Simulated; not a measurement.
Reactions of C3H10O3Si2 (`C=C[SiH](O)O[SiH](C)O`).

Program: an electronic-structure code. Geometries: PBE0-D4/def2-TZVP. ΔE: electronic, gas phase. CCSD(T)/CBS adds triple-zeta CCSD(T) − MP2 to the extrapolated MP2 energy (def2 sets, frozen cores). This one scheme is used for every species. Double bonds are as drawn, so ΔE can hold a change between cis and trans. Functionals use def2-TZVPP. For Br, Ga, Ge outer-core shells are correlated without core-valence functions, which leaves a few kJ/mol of doubt a bond. Scalar relativity is left out up to krypton. One conformer a species, not always the lowest.

| reaction | CCSD(T)/CBS(def2) (eV) |
| --- | --- |
| `C=C[Si@@H](O)O[Si@@H](C)O` + `CSCO` → `COCSC` + `C=C[SiH](O)O[SiH2]O` | ? |
| `C=C[Si@@H](O)O[Si@@H](C)O` + HBr → `C[SiH](O)Br` + `C=C[SiH](O)O` | 0.25 |
| `C=C[Si@@H](O)O[Si@@H](C)O` + `C/N=C/S` → `C/N=C(\C)S` + `C=C[SiH](O)O[SiH2]O` | 0.39 |
| `C=C[Si@@H](O)O[Si@@H](C)O` + `O[Si](O)(O)O` → `C=CO[Si](O)(O)O` + `C[SiH](O)O[SiH2]O` | ? |
| `C=C[Si@@H](O)O[Si@@H](C)O` + `[CH3][GaH][Cl]` → `C=C[CH2][GaH][Cl]` + `C[SiH](O)O[SiH2]O` | 0.45 |
| `C=C[Si@@H](O)O[Si@@H](C)O` + `[OH][GeH2][OH]` → `C[SiH](O)[O][GeH2][OH]` + `C=C[SiH](O)O` | -0.05 |
| `C=C[Si@@H](O)O[Si@@H](C)O` + `N[SiH](O)F` → `C[Si@H](O)N[Si@@H](O)F` + `C=C[SiH](O)O` | 0.54 |

**Question.** Fill in the missing values. (Best estimate.)

**Answer.** Computed: `C=C[Si@@H](O)O[Si@@H](C)O` + `CSCO` → `COCSC` + `C=C[SiH](O)O[SiH2]O`: +0.99 eV; `C=C[Si@@H](O)O[Si@@H](C)O` + `O[Si](O)(O)O` → `C=CO[Si](O)(O)O` + `C[SiH](O)O[SiH2]O`: +0.84 eV.

Largest T1 diagnostic: 0.013, for `C/N=C/S`.

Wall-clock times of runs on species here (2 to 18 atoms): PBE0-D4/def2-TZVPP single point (18 runs), 0.5 to 6.5 s each on 2 to 4 threads, plus one NVIDIA H100 GPU for 6 of the runs; PBE0-D4/def2-TZVP vibrational analysis (11 runs), 3.5 s to 4.1 min each on 2 to 4 threads. They ran on various AMD EPYC and Arm Neoverse processors (where recorded). Some hosts and some GPUs were shared, so the times are rough. The program was a development build.
